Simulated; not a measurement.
Reactions of C₄H₈Si, SMILES `C#CCC[SiH3]`.

Isolated molecules relaxed with PBE0-D4/def2-TZVP; ΔE leaves out vibrations. CCSD(T)/CBS adds triple-zeta CCSD(T) − MP2 to the extrapolated MP2 energy (def2 sets, frozen cores). This one scheme is used for every species. DFT in def2-TZVPP. B3LYP here is the variant with VWN-RPA as its local correlation; programs differ in this. def2 core potentials past Kr. For In outer-core shells are correlated without core-valence functions, which leaves a few kJ/mol of doubt a bond. Scalar relativity is left out up to krypton. One conformer a species, not always the lowest.

```tsv
reaction	ωB97M-V (eV)	B3LYP-D4 (eV)	B2PLYP (eV)	HF/CBS(def2) (eV)
`C#CCC[SiH3]` + `C[O][Zn][OH]` → `C[O][Zn][O][SiH3]` + `C#CCC`	-1.20	-1.23	-1.27	-1.56
`C#CCC[SiH3]` + `C#N` → `N#C[SiH3]` + `C#CCC`	-0.51	-0.54	-0.57	-0.65
`C#CCC[SiH3]` + NH₃ → `NC[SiH3]` + `C#CC`	0.43	0.41	0.42	0.36
`C#CCC[SiH3]` + `CNB(C)Cl` → `CNB(C)[SiH3]` + `C#CCCCl`	1.70	1.62	1.67	1.76
`C#CCC[SiH3]` + `[OH][In]([OH])[SH]` → `[OH][In]([SH])[O][SiH3]` + `C#CCC`	-1.17	-1.20	-1.23	-1.45
`C#CCC[SiH3]` + `[SiH3]S[SiH2]S` → `[SiH3]S[SiH2]S[SiH3]` + `C#CCC`	-0.83	-0.85	-0.80	-0.79
`C#CCC[SiH3]` + `CCO` → `C#CCOCC` + `C[SiH3]`	0.25	0.23	0.24	0.22
`C#CCC[SiH3]` + `CN[SiH](S)Cl` → `CN[SiH]([SiH3])Cl` + `C#CCCS`	1.15	1.06	1.12	1.17
```

Question: Give the CCSD(T)/CBS values in the same order. (Best estimate.)

Answer: the program gave: -1.22, -0.51, 0.48, 1.66, -1.21, -0.84, 0.30, 1.11 eV.

Largest T1 diagnostic: 0.017, for `C[O][Zn][OH]`.

Wall-clock times of runs on species here (3 to 15 atoms): PBE0-D4/def2-TZVPP single point (22 runs), 0.3 to 4.2 s each on 2 to 4 threads, plus one NVIDIA H100 GPU for 2 of the runs; PBE0-D4/def2-TZVP vibrational analysis (17 runs), 3.6 s to 6.6 min each on 2 to 4 threads, plus one NVIDIA H100 GPU for one of the runs. They ran on various AMD EPYC, Arm Neoverse and Intel Xeon processors (where recorded). Some hosts and some GPUs were shared, so the times are rough. The program was a development build.
